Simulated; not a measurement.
Reactions of CH6ClNSi2 (`[SiH3]C1N[SiH]1Cl`).

Gas-phase electronic energies from the program, PBE0-D4/def2-TZVP geometries. CBS: MP2 limit from def2 TZ/QZ plus the TZ coupled-cluster correction, frozen cores. This one scheme is used for every species. For Mg outer-core shells are correlated without core-valence functions, which leaves a few kJ/mol of doubt a bond. Each species was taken in one conformer, which may not be the lowest.

| reaction | CCSD(T)/CBS(def2) (kcal/mol) |
| --- | --- |
| `[SiH3][C@@H]1N[Si@H]1Cl` + `CC=N` → `C/C=N\[SiH3]` + `Cl[SiH]1CN1` | -5.9 |
| `[SiH3][C@@H]1N[Si@H]1Cl` + `C[O][Mg][OH]` → `C[O][Mg][O][SiH3]` + `Cl[SiH]1CN1` | ? |
| `[SiH3][C@@H]1N[Si@H]1Cl` + `C=C(N)S` → `C=C(N)S[SiH3]` + `Cl[SiH]1CN1` | -13.8 |
| `[SiH3][C@@H]1N[Si@H]1Cl` + `[OH][Al]([OH])[SH]` → `[OH][Al]([SH])[O][SiH3]` + `Cl[SiH]1CN1` | -25.5 |
| `[SiH3][C@@H]1N[Si@H]1Cl` + `C1=NC1` → `[SiH3]C1=NC1` + `Cl[SiH]1CN1` | ? |
| `[SiH3][C@@H]1N[Si@H]1Cl` + `OBN[SiH3]` → `OBN([SiH3])[SiH3]` + `Cl[SiH]1CN1` | -10.7 |

Fill in the missing values. (An estimate is asked.)

The calculation gave: `[SiH3][C@@H]1N[Si@H]1Cl` + `C[O][Mg][OH]` → `C[O][Mg][O][SiH3]` + `Cl[SiH]1CN1`: -28.9 kcal/mol; `[SiH3][C@@H]1N[Si@H]1Cl` + `C1=NC1` → `[SiH3]C1=NC1` + `Cl[SiH]1CN1`: -3.0 kcal/mol.

Largest T1 diagnostic: 0.013, for `C/C=N\[SiH3]`.

Wall times of runs on species here (6 to 13 atoms): PBE0-D4/def2-TZVP relaxation (14 runs), 7 to 97 s each; PBE0-D4/def2-TZVP vibrational analysis (12 runs), 29 s to 2.9 min each. They ran on 2 to 4 threads of various AMD EPYC, Arm Neoverse and Intel Xeon processors (where recorded). Some hosts were shared, and the program was a development build.
